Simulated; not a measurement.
Start from `[F][GeH2][C](F)(F)F` and change one atom or group to get `FC(F)(F)Cl`.

PBE0-D4/def2-TZVP geometries, multiplicity 1.

Scalar relativity is left out up to krypton.

```tsv
property	`[F][GeH2][C](F)(F)F`
HOMO–LUMO gap (PBE0/def2-TZVPP) / eV	9.02
size of the dipole moment (B3LYP/def2-TZVPP) / D	2.38
HOMO energy (PBE/def2-TZVPP) / eV	-7.97
size of the dipole moment (ωB97M-V/def2-TZVPP) / D	2.42
ideal-gas entropy at 298 K and 1 bar (rigid rotor, harmonic PBE0-D4/def2-TZVP) / J/(mol·K)	360
LUMO energy (ωB97M-V/def2-TZVPP) / eV	1.37
```

(1) What does the change do to each property? (Estimate.)

Results:

(1) The program gave:
```csv
property,`FC(F)(F)Cl`,shift
HOMO–LUMO gap (PBE0/def2-TZVPP) / eV,10.15,1.13
size of the dipole moment (B3LYP/def2-TZVPP) / D,0.40,-1.98
HOMO energy (PBE/def2-TZVPP) / eV,-8.45,-0.48
size of the dipole moment (ωB97M-V/def2-TZVPP) / D,0.40,-2.02
"ideal-gas entropy at 298 K and 1 bar (rigid rotor, harmonic PBE0-D4/def2-TZVP) / J/(mol·K)",285,-75
LUMO energy (ωB97M-V/def2-TZVPP) / eV,2.44,1.07
```

With PBE0 the HOMO falls by 0.50 eV and the LUMO rises by 0.63 eV, so the gap widens by about 1.13 eV. PBE moves the HOMO by -0.48 eV and ωB97M-V by -0.59 eV. The zero-point energy changes by -44.6 kJ/mol with -9 modes. Dipoles are sizes alone; their direction can turn. Modes under 60 cm⁻¹, often nearly free rotors, make the harmonic entropy too high.

B3LYP here is the variant with VWN-RPA as its local correlation; programs differ in this.

Positive LUMOs are unbound, so they and the gaps depend on the basis.

Wall-clock times of runs on species here (5 to 8 atoms): PBE0-D4/def2-TZVPP single point (2 runs), 1.3 to 2.8 s each; B97M-V/def2-TZVPP single point (2 runs), 3.1 to 7 s each; wB97M-V/def2-TZVPP single point (2 runs), 4.6 to 10 s each; PBE0-D4/def2-TZVP relaxation (2 runs), 11 to 29 s each; PBE0-D4/def2-TZVP vibrational analysis (2 runs), 26 s to 2.3 min each. They ran on 2 to 4 threads of Arm Neoverse V1 (where recorded). Some hosts were shared, so the times are rough. The program was a development build.
